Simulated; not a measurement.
The actinium ion Ac72+, 17 electrons, occupied as [Ne] 3s2 3p5 (the NIST ground configuration).

All-electron calculation, scalar-relativistic Kohn-Sham, PBE, spin-unpolarised, spherical densities, finite nucleus; Fermi nuclear charge, rms radius 5.6697 fm. Program: a radial shooting solver on a logarithmic mesh with Libxc functionals.

Energy parts (eV):
total: -526762.29
kinetic: 634280.20
electron-nucleus: -1202564.88
Hartree: 47457.66
exchange-correlation: -5935.26

Orbitals (lengths in bohr, moments of r in powers of bohr; r(max) is where P^2 peaks; r(90%) holds 90 % of the orbital's charge):
| orbital | occ. | eigenvalue (eV) | r(90%) | <1/r> | <r^4> | r(max) |
|---|---|---|---|---|---|---|
| 1s | 2 | -113232.1 | 0.0264 | 115.7 | 2.331e-07 | 0.008617 |
| 2s | 2 | -25805.71 | 0.0930 | 27.49 | 0.00003108 | 0.05060 |
| 2p | 6 | -22675.30 | 0.0897 | 23.35 | 0.00002695 | 0.04279 |
| 3s | 2 | -10205.66 | 0.213 | 10.87 | 0.0008740 | 0.1381 |
| 3p | 5 | -9302.688 | 0.218 | 9.693 | 0.0009430 | 0.1383 |
| 3d | 0 | -8642.133 | 0.199 | 9.036 | 0.0006374 | 0.1106 |
| 4s | 0 | -5370.748 | 0.388 | 5.662 | 0.009999 | 0.2773 |
| 4p | 0 | -5008.605 | 0.400 | 5.197 | 0.01125 | 0.2848 |

The highest occupied level is 3p at -9302.7 eV. The density falls to 0.001 e/bohr^3 at r = 0.47 bohr. Summed over all electrons, <r^2> = 0.2045 bohr^2, which gives a Langevin (diamagnetic) susceptibility term of -0.162 x 10^-6 cm^3/mol. The electron density at the nucleus is 5.293e+06 e/bohr^3 (large components only).

Cost: the run behind this took 0.09 s of wall time on one thread (processor not recorded).
